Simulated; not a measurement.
All-electron atom: Tc III in [Ar] 3d10 4s2 4p(1/2: 2, 3/2: 3) 4d(3/2: 4, 5/2: 2) (not the ground configuration). All-electron calculation, Dirac Kohn-Sham, BLYP, spin-unpolarised, spherical densities, finite nucleus; Fermi nuclear charge, rms radius 4.4112 fm. Program: a radial shooting solver on a logarithmic mesh with Libxc functionals.

Normalised radial functions P(r) = r R(r) (large component), r in bohr:

r,4d3/2
0.004494,0.0001
0.006704,0.0002
0.01008,0.0006
0.01504,0.0019
0.02244,0.0054
0.03374,0.0152
0.05034,0.0397
0.0757,0.0956
0.1129,0.1968
0.1685,0.3313
0.2533,0.4101
0.3779,0.2707
0.5684,-0.1580
0.8479,-0.6471
1.265,-0.8441
1.902,-0.6488
2.838,-0.3156
4.233,-0.0852

4d3/2: eigenvalue -23.568 eV, 1 radial node at r = 0.500 bohr, <r> = 1.59 bohr, 90 % of the charge inside 2.50 bohr.

The run behind this needed 0.09 s (wall time) on one thread (processor not recorded).
